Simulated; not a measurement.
Pb II, configuration [Xe] 4f14 5d10 6s1.5 6p1 6d0.5 (fractional occupations, a model configuration). Method: Dirac Kohn-Sham, LDA (Slater exchange, VWN5 correlation), spin-unpolarised, spherical densities, point nucleus; open shells are shared between the two j in proportion to 2j + 1; computed with a radial shooting solver on a logarithmic mesh with Libxc functionals.

Spin-orbit splittings of the eigenvalues, e(l+1/2) - e(l-1/2), with zeta = 2 splitting/(2l+1) and mean radii in bohr:

| shell | occ. | splitting (eV) | zeta (eV) | <r> j=l-1/2 | <r> j=l+1/2 |
|---|---|---|---|---|---|
| 2p | 6 | 2188 | 1458 | 0.05489 | 0.06381 |
| 3p | 6 | 488.0 | 325.3 | 0.1645 | 0.1808 |
| 3d | 10 | 103.9 | 41.56 | 0.1570 | 0.1619 |
| 4p | 6 | 119.7 | 79.81 | 0.3854 | 0.4202 |
| 4d | 10 | 22.34 | 8.936 | 0.4248 | 0.4359 |
| 4f | 14 | 5.036 | 1.439 | 0.4509 | 0.4572 |
| 5p | 6 | 22.59 | 15.06 | 0.9115 | 1.004 |
| 5d | 10 | 2.631 | 1.052 | 1.269 | 1.316 |
| 5f | 0 | 0.0004221 | 0.0001206 | 9.471 | 9.475 |
| 6p | 1 | 2.079 | 1.386 | 2.672 | 2.993 |
| 6d | 0.5 | 0.09749 | 0.03899 | 5.348 | 5.485 |
| 7p | 0 | 0.3495 | 0.2330 | 6.925 | 7.456 |
| 7d | 0 | 0.03277 | 0.01311 | 11.84 | 12.06 |

Cost: the run behind this needed 0.22 s (wall time) on one thread (processor not recorded).
